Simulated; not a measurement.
Results of a calculation; reference values are marked as such.
Task: Neutral roentgenium, [Rn] 5f14 6d10 7s1. Level of theory: non-relativistic Kohn-Sham, exchange-only PBE, spin-polarised, spherical densities, point nucleus (a radial shooting solver on a logarithmic mesh with Libxc functionals). Every spin shell is full or empty, so the densities are truly spherical. Functionals are evaluated on that one density, not self-consistently. Rank these orbital-free kinetic functionals by their error against the exact value of the orbitals, and give that value: Thomas-Fermi, TF + vW/9, TF + vW/5, LC94, Thakkar, LKT, PG1, DePristo-Kress, Ernzerhof.

Result: Exact: 40074.2 hartree. From best to worst, with 100 (|E| - |E exact|)/|E exact| (equal figures are ties): LC94 +0.04, DePristo-Kress -0.20, Ernzerhof -0.45, TF + vW/9 -0.62, Thakkar -0.86, TF + vW/5 +2.20, Thomas-Fermi -4.14, PG1 +10.94, LKT +14.08.

Cost: the calculation behind this took 0.33 s of wall time on one thread (processor not recorded).
